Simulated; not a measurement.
The numbers below are computed, except where a source is named.
All-electron atom: Md3+ in [Rn] 5f11 7p1 (not the ground configuration). Code: a radial shooting solver on a logarithmic mesh with Libxc functionals. Model: scalar-relativistic Kohn-Sham, PBE, spin-unpolarised, spherical densities, point nucleus.

Normalised radial functions P(r) = r R(r), r in bohr:

r	7p
0.0008062	0.0010
0.001101	0.0016
0.001517	0.0027
0.002089	0.0043
0.002854	0.0070
0.00393	0.0112
0.005412	0.0178
0.007393	0.0272
0.01018	0.0404
0.01402	0.0564
0.01915	0.0712
0.02638	0.0770
0.03633	0.0602
0.04963	0.0116
0.06834	-0.0608
0.09412	-0.1051
0.1286	-0.0558
0.1771	0.0789
0.2439	0.1429
0.3331	0.0040
0.4588	-0.1924
0.6318	-0.1246
0.8701	0.1859
1.189	0.3394
1.637	0.1004
2.254	-0.3602
3.08	-0.6330
4.241	-0.5165
5.84	-0.2099
7.979	-0.0390
10.99	-0.0024

7p: eigenvalue -19.828 eV, 5 radial nodes at r = 0.0524, 0.148, 0.335, 0.726, 1.76 bohr, <r> = 3.53 bohr, 90 % of the charge inside 4.97 bohr.

The run behind this took 0.33 s of wall time on one thread (processor not recorded).
